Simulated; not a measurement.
Reaction (ligand exchange at a B–N bond): `B[NH][GeH]([CH3])[F]` + `CN[SiH2]F` → `BN(C)[SiH2]F` + `[CH3][GeH]([NH2])[F]`

Program: an electronic-structure code. Geometries: PBE0-D4/def2-TZVP. ΔE: electronic, gas phase. CCSD(T)/CBS adds triple-zeta CCSD(T) − MP2 to the extrapolated MP2 energy (def2 sets, frozen cores). For Ge outer-core shells are correlated without core-valence functions, which leaves a few kJ/mol of doubt a bond. Scalar relativity is left out up to krypton. One conformer a species, not always the lowest.

| species | CCSD(T)/CBS(def2) energy (Eh) |
| --- | --- |
| `B[NH][GeH]([CH3])[F]` | -2297.76421 |
| `CN[SiH2]F` | -485.32263 |
| `BN(C)[SiH2]F` | -510.74652 |
| `[CH3][GeH]([NH2])[F]` | -2272.33936 |

Q: Work out ΔE.

A: ΔE = (-510.74652) + (-2272.33936) − (-2297.76421) − (-485.32263) = 0.00096 Eh = +0.6 kcal/mol.

Largest T1 diagnostic among the species: 0.012.

In def2-TZVPP, CCSD(T) changes the Hartree–Fock value by −1.6 kcal/mol (the triples alone add −0.3 kcal/mol) and MP2 changes it by −1.8 kcal/mol.

Wall-clock times of runs on species here: PBE0-D4/def2-TZVP vibrational analysis (3 runs), 1.8 to 4.8 min each. They ran on 2 to 4 threads of various AMD EPYC and Arm Neoverse processors. Shared hosts; development build.
